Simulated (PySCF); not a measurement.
Excitations are Tamm–Dancoff values on a coarser integration grid. The basis has no diffuse functions, so Rydberg states are missing or too high.

Z-matrix (Å, degrees):
```
Si
O 1 1.6872
Si 2 1.6770 1 90.37
O 3 1.6770 2 89.98 1 0.20
H 3 1.4753 4 113.57 1 115.65
H 3 1.4754 5 110.87 4 -129.53
H 1 1.4818 2 112.34 3 -114.15
Si 1 2.3439 7 113.27 2 130.56
H 8 1.4816 1 109.45 7 -180.00
H 8 1.4830 9 109.51 1 -120.36
H 8 1.4830 9 109.51 10 -119.29
```
Charge 0, multiplicity 1.

Q: What total energy, vertical ionisation energy (Delta-SCF), HOMO, dipole moment, S1–T1 gap (TDA), LUMO, S1 oscillator strength and T1 excitation (TDA) does ωB97X-D3(BJ)/def2-TZVP // B3LYP-D3(BJ)/def2-TZVP in PySCF 2.14.0 give?

A: 
```
Quantity                                        Value
--------------------------------------  -------------
total energy                            -1022.8790 Ha
vertical ionisation energy (Delta-SCF)       10.24 eV
HOMO                                        -10.34 eV
dipole moment                                  0.26 D
S1–T1 gap (TDA)                               0.68 eV
LUMO                                          1.06 eV
S1 oscillator strength                          0.009
T1 excitation (TDA)                           5.45 eV
```
